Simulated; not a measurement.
Reactions of AlFH$_{2}$Se (`[F][AlH][SeH]`).

Calculated with an electronic-structure code (gas phase, PBE0-D4/def2-TZVP geometries, no zero-point term in ΔE). CBS: MP2 limit from def2 TZ/QZ plus the TZ coupled-cluster correction, frozen cores. This one scheme is used for every species. No spin–orbit coupling; open shells (•) take unrestricted orbitals. def2 core potentials past Kr. For Ga, I, Se outer-core shells are correlated without core-valence functions, which leaves a few kJ/mol of doubt a bond. Scalar relativity is left out up to krypton. One conformer a species, not always the lowest.

```
                                                                     reaction  CCSD/CBS(def2) (kJ/mol)  CCSD(T)/CBS(def2) (kJ/mol)
                     `[F][AlH][SeH]` + `[AlH3]` → `[AlH2][SeH]` + `[F][AlH2]`                       -7                          -8
                                     `[F][AlH][SeH]` → `[F][AlH]`• + `[SeH]`•                      378                         386
              `[F][AlH][SeH]` + `[OH][GaH2]` → `[OH][GaH][SeH]` + `[F][AlH2]`                       15                          15
          `[F][AlH][SeH]` + `N[SiH2]OCO` → `[OH][Al]([F])[SeH]` + `CO[SiH2]N`                     -185                        -184
                          `[F][AlH][SeH]` + `CCl` → `Cl[CH2][AlH][SeH]` + H–F                      191                         187
                           `[F][AlH][SeH]` + `CSC` → `CSC[SeH]` + `[F][AlH2]`                      171                         167
`[F][AlH][SeH]` + `[OH][Ga]([F])[Cl]` → `[F][Al]([Cl])[SeH]` + `[OH][GaH][F]`                      -55                         -55
                  `[F][AlH][SeH]` + `CB[SiH2]N` → `N[SiH2][AlH][SeH]` + `CBF`                       18                          16
           `[F][AlH][SeH]` + `C=C[SiH2]O` → `O[SiH2]/C=C/[SeH]` + `[F][AlH2]`                      161                         158
                       `[F][AlH][SeH]` + `CC(I)CI` → `C[Se][AlH][F]` + `ICCI`                       22                          23
```

Largest T1 diagnostic: 0.016, for `[F][AlH]`•.

Wall-clock times of runs on species here (2 to 12 atoms): PBE0-D4/def2-TZVP relaxation (27 runs), 0.76 s to 2.5 min each on 2 to 4 threads, plus one NVIDIA H100 GPU for 2 of the runs; PBE0-D4/def2-TZVP vibrational analysis (21 runs), 1.2 s to 4 min each on 2 to 4 threads, plus one NVIDIA H100 GPU for one of the runs. They ran on various AMD EPYC, Arm Neoverse and Intel Xeon processors (where recorded). Some hosts and some GPUs were shared, so the times are rough. The program was a development build.
